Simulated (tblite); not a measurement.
C₂H₆O₂, triplet, at the geometry of the source list (a higher spin typed on purpose: for a closed-shell molecule this is an excited state); GFN1-xTB with ALPB(water) run with tblite.

Here is a job for tblite.
```
$ tblite run mol.xyz --method gfn1 --charge 0 --spin 2 --alpb water --json tblite.json --no-restart

# file mol.xyz
10

O      1.30260000    -0.68770000     0.16370000
C      0.54770000     0.48680000    -0.07300000
C     -0.89320000     0.05090000    -0.34010000
O     -1.44480000    -0.61330000     0.76470000
H      2.21430000    -0.44810000     0.34940000
H      0.57520000     1.14410000     0.80610000
H      0.93500000     1.03380000    -0.94260000
H     -1.51960000     0.92540000    -0.52550000
H     -0.90580000    -0.59780000    -1.22740000
H     -0.81140000    -1.29420000     1.02450000
```

Output, abridged:

```
xTB calculator
 | screened Coulomb repulsion
 | Coulomb electrostatics
 |  * isotropic Klopman-Ohno-Mataga-Nishimoto electrostatics
 |  * onsite third-order electrostatics
 | DFT-D3(BJ) dispersion correction
 | Interactions (3)
 | [1] alpb/gbsa reaction field model
 | [2] cds contribution to solvation
 | [3] empirical free energy shift and standard state/solvent correction

halogen bonding energy    0.0000000000000E+00 Eh
repulsion energy          1.2792142488263E-01 Eh
dispersion energy        -2.2647870840104E-03 Eh
interaction energy        3.4880256408454E-03 Eh
number of electrons       2.6000000000000E+01 e
integral cutoff           1.9731147476801E+01 bohr

------------------------------------------------------------
  cycle        total energy    energy error   density error
------------------------------------------------------------
      1     -16.24074056801  -1.6369885E+01   5.6211450E-01
      2     -16.43823862112  -1.9749805E-01   3.3504476E-01
      3     -16.40707025597   3.1168365E-02   2.3910735E-01
      4     -16.42726803470  -2.0197779E-02   1.5995039E-01
      5     -16.46910995689  -4.1841922E-02   1.0306587E-01
      6     -16.51737431288  -4.8264356E-02   4.6420390E-02
      7     -16.51607605044   1.2982624E-03   3.9257475E-02
      8     -16.49300857747   2.3067473E-02   7.9816330E-02
      9     -16.52064224969  -2.7633672E-02   2.0064736E-02
     10     -16.52095327965  -3.1102996E-04   1.8897371E-02
     11     -16.51916278378   1.7904959E-03   2.8107807E-02
     12     -16.52019627456  -1.0334908E-03   2.2768451E-02
     13     -16.52265760830  -2.4613337E-03   1.2157811E-03
     14     -16.52265927047  -1.6621613E-06   8.0217120E-04
     15     -16.52265793227   1.3381953E-06   8.9766799E-04
     16     -16.52265880109  -8.6881703E-07   7.3363210E-04
     17     -16.52266114242  -2.3413341E-06   1.4088443E-04
     18     -16.52266112907   1.3352068E-08   1.6304090E-04
     19     -16.52266123696  -1.0789377E-07   1.9037419E-05
------------------------------------------------------------

electronic energy        -1.6651805900403E+01 Eh
total energy             -1.6522661236963E+01 Eh

Post processing:
 | Mayer-Wiberg bond orders

[Info] JSON dump of results written to 'tblite.json'
```
